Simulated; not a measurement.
Saddle point of C₃H₁₀Cl₃Si₂, doublet (SiCl₃ ([Cl][Si]([Cl])[Cl]) + C₃H₁₀Si (C[SiH](C)C) → C₃H₉Si ([CH3][Si]([CH3])[CH3]) + SiHCl₃ ([Cl][SiH]([Cl])[Cl]); bonds formed: H1–Si6; bonds broken: H1–Si2), PBE0-D4/def2-TZVP structure:

```xyz
18
angstrom
H 1.0503 -0.1016 1.0304
Si -0.1286 -0.1972 -0.5828
C 0.6873 0.7031 -2.0078
C -1.6110 0.7380 0.0732
C -0.5564 -1.9687 -1.0143
Si 1.3890 0.3888 2.5277
Cl 1.2260 2.4342 2.5095
Cl 3.1999 -0.1093 3.3537
Cl -0.0991 -0.3529 3.7295
H 1.5720 0.1688 -2.3608
H -0.0070 0.7980 -2.8500
H 0.9932 1.7089 -1.7114
H -2.3921 0.8117 -0.6909
H -1.3345 1.7520 0.3712
H -2.0382 0.2362 0.9446
H 0.3240 -2.5184 -1.3536
H -0.9728 -2.4928 -0.1512
H -1.3019 -1.9987 -1.8167
```

Energies are electronic, without zero-point energy. Barriers and step energies count from the start structure reached by relaxing down the imaginary mode; all methods use the PBE0-D4 structures, on which another method's saddle can fall below an end. Program: an electronic-structure code. Basis: def2-TZVPP, with def2-QZVPP for the basis limit. Cores are frozen in the correlated methods; orbitals are unrestricted. B3LYP uses VWN-RPA correlation. Extrapolation: Hartree–Fock as exp(−7.88 √X), correlation as X^−2.97.

```tsv
method	barrier (eV)	step energy (eV)
SPW92	0.228	0.057
PBE-D4	0.240	0.104
BLYP-D4	0.279	0.205
r2SCAN-D4	0.318	0.110
B97M-V	?	0.225
PBE0-D4	0.297	0.075
B3LYP-D4	0.327	0.182
r2SCAN0-D4	?	0.096
BHLYP-D4	0.409	0.159
CAM-B3LYP-D4	?	0.180
wB97X-V	0.387	0.101
wB97M-V	0.422	0.164
B2PLYP	0.372	0.227
PBE-QIDH	0.375	0.085
RPA on PBE	0.428	0.156
HF	0.582	0.341
MP2	0.436	0.101
CCSD	0.434	0.156
CCSD(T)	0.413	0.133
```

(1) Fill in the withheld barriers. (An estimate is asked for; the value comes from the calculation.)

No T1 diagnostic of these runs exceeds 0.012. ⟨S²⟩ of the unrestricted Hartree–Fock references: 0.75 to 0.77 (a pure state has 0.75).

Answers

(1) By the calculation: B97M-V 0.308; CAM-B3LYP-D4 0.374; r2SCAN0-D4 0.360 eV. Each is the energy of the saddle less that of the start structure, by the same method.

For comparison, the barrier by CCSD(T) at an estimated basis limit (MP2 extrapolated from triple and quadruple zeta, plus CCSD(T) − MP2 in triple zeta) is 0.399 eV.

Radical steps of this kind take place in plasma deposition and etching.

Labels in which every atom is bracketed show which atoms are joined, not bond orders.

For scale, one of the runs: CCSD(T)/def2-TZVPP, 443 basis functions, launched by `dft run in.yaml --threads 11 --pin off --events-out ev --progress --plain --max-ram 174080MiB --backend cuda --devices 0, --max-vram 75GiB`. Time: 61 s of wall clock on 11 CPU threads of an AMD EPYC 7R13 and one NVIDIA H100; the host was shared. Peak host memory: 1.2 GiB.
